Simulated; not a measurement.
CH6ClNSi2 can be A, `C=N[SiH]([SiH3])Cl`, or B, `Cl[SiH]1C[SiH2]N1`.

Gas-phase electronic energies from the program, PBE0-D4/def2-TZVP geometries. CCSD(T)/CBS adds triple-zeta CCSD(T) − MP2 to the extrapolated MP2 energy (def2 sets, frozen cores). DFT in def2-TZVPP. B3LYP here is the variant with VWN-RPA as its local correlation; programs differ in this. One conformer a species, not always the lowest.

A:

Z-matrix (Å, degrees):
```
Si
N 1 1.725
Cl 1 2.077 2 112.7
Si 1 2.338 2 108.3 3 119.4
H 1 1.482 2 107.2 3 -117.2
C 2 1.258 1 128.2 3 -4.5
H 4 1.487 1 108.8 2 -60.0
H 4 1.486 1 109.4 2 -179.4
H 4 1.486 1 110.5 2 60.3
H 6 1.095 2 120.1 1 -178.5
H 6 1.099 2 123.8 1 1.7
```

B:

Z-matrix (Å, degrees):
```
Si
C 1 1.873
Si 1 2.560 2 47.3
Cl 1 2.062 2 114.2 3 115.8
N 1 1.716 2 89.8 3 -0.8
H 1 1.482 2 118.5 3 -120.3
H 2 1.091 1 114.9 3 115.8
H 2 1.090 1 114.6 3 -116.3
H 3 1.488 1 125.9 2 93.3
H 3 1.488 1 126.1 2 -92.1
H 5 1.005 1 132.1 2 178.9
```

(1) Which isomer does CCSD(T)/CBS put lower? Give the gap. (An estimate is asked.)

(2) Give E(B) − E(A) in kcal/mol with B3LYP, PBE-D4, PBE0-D4, B2PLYP, ωB97M-V, CCSD(T)/def2-TZVPP, MP2/def2-TZVPP. (Best estimate.)

Largest T1 diagnostic: 0.013.

## Answers

(1) Computed: B, by 51.0 kcal/mol.

(2) The calculation gave: B3LYP -44.5, PBE-D4 -46.3, PBE0-D4 -50.9, B2PLYP -48.0, ωB97M-V -52.4, CCSD(T)/def2-TZVPP -49.1, MP2/def2-TZVPP -54.6. None reverses the order clearly.

The D4 term adds −0.9 kcal/mol with B3LYP and −0.4 kcal/mol with PBE0; it sums over pairs of atoms, weighted by their polarisabilities, and B3LYP, whose exchange is more repulsive, gets the larger term. In def2-TZVPP, CCSD(T) changes the Hartree–Fock value by −3.9 kcal/mol (the triples alone add +0.4 kcal/mol) and MP2 changes it by −9.4 kcal/mol.

Wall times of runs on species here (11 atoms): PBE-D4/def2-TZVPP single point (2 runs), 2.5 to 3 s each; PBE0-D4/def2-TZVPP single point (2 runs), 3.4 to 3.9 s each; B97M-V/def2-TZVPP single point, 5 s; PBE0-D4/def2-TZVP relaxation (2 runs), 36 to 38 s each; PBE0-D4/def2-TZVP vibrational analysis, 1.7 min; CCSD(T)/def2-TZVPP single point (2 runs), 2 to 2.7 min each. They ran on 4 threads of AMD EPYC 7B13 or Arm Neoverse V1 (where recorded). Some hosts were shared, and the program was a development build.
